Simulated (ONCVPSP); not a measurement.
## Cutoff test, americium, ONCV

* Element: Am (Z = 95)
* Generator: ONCVPSP 4.0.1
* Type: optimised norm-conserving Vanderbilt (ONCV)
* Functional: PBEsol
* Relativity: fully relativistic
* Frozen core: [Xe] 4f14 5d10 5f6
* Valence charge: 11
* Reference configuration: 6s2 6p6 6d1 7s2
* Partial waves: 6s+7s: rc 2.65 bohr, ncon 5, nbas 9, qcut 5.7 1/bohr, 2 projectors; 6p: rc 2.50 bohr, ncon 4, nbas 9, qcut 6.3 1/bohr, 3 projectors, debl 0.6 Ha; 6d: rc 4.00 bohr, ncon 4, nbas 8, qcut 3.5 1/bohr, 1 projector
* Local potential: polynomial inside 1.65 bohr (lpopt 5, dvloc0 3 Ha)
* Core correction: polynomial model core, fcfact 0.65

Open shells are filled in proportion to 2j + 1.

In the p channel the program set the typed energies aside and used -0.834, 0.250, 0.850 Ha (j = l + 1/2; the other j can differ).

Problem. For each optimised wave give the share of its norm inside rc, the residual kinetic energy above qcut (Ha) and the cutoffs (Ha) for errors of 10, 1, 0.1 and 0.01 mHa per electron.

Solution.

| wave | norm inside rc | residual KE | 10 mHa | 1 mHa | 0.1 mHa | 0.01 mHa |
| --- | --- | --- | --- | --- | --- | --- |
| 6s | 0.990 | 3.7e-07 | 7.5 | 10.4 | 12.5 | 14.0 |
| 7s | 0.162 | 5.1e-07 | 5.8 | 9.7 | 12.3 | 14.0 |
| 6p j=3/2 | 0.882 | 2.0e-08 | 6.4 | 11.0 | 13.7 | 15.7 |
| p projector 2 j=3/2 | 0.135 | 6.1e-08 | 4.2 | 10.9 | 13.9 | 16.1 |
| p projector 3 j=3/2 | 0.117 | 1.4e-07 | 4.4 | 11.4 | 14.5 | 16.7 |
| 6p j=1/2 | 0.955 | 1.2e-08 | 5.2 | 7.0 | 12.1 | 15.0 |
| p projector 2 j=1/2 | 0.159 | 9.6e-08 | 4.7 | 7.5 | 13.3 | 15.9 |
| p projector 3 j=1/2 | 0.155 | 2.4e-07 | 5.0 | 9.9 | 14.2 | 16.7 |
| 6d j=5/2 | 0.739 | 2.8e-06 | 3.2 | 4.2 | 5.0 | 5.7 |
| 6d j=3/2 | 0.797 | 4.5e-06 | 3.3 | 4.4 | 5.1 | 5.9 |

The occupied waves need 11 Ha and 14 Ha for 1 and 0.1 mHa. 1 of 4 tests not solved or not reliable.

Cost: the ONCVPSP run behind this needed 9.4 s on one thread (processor not recorded).
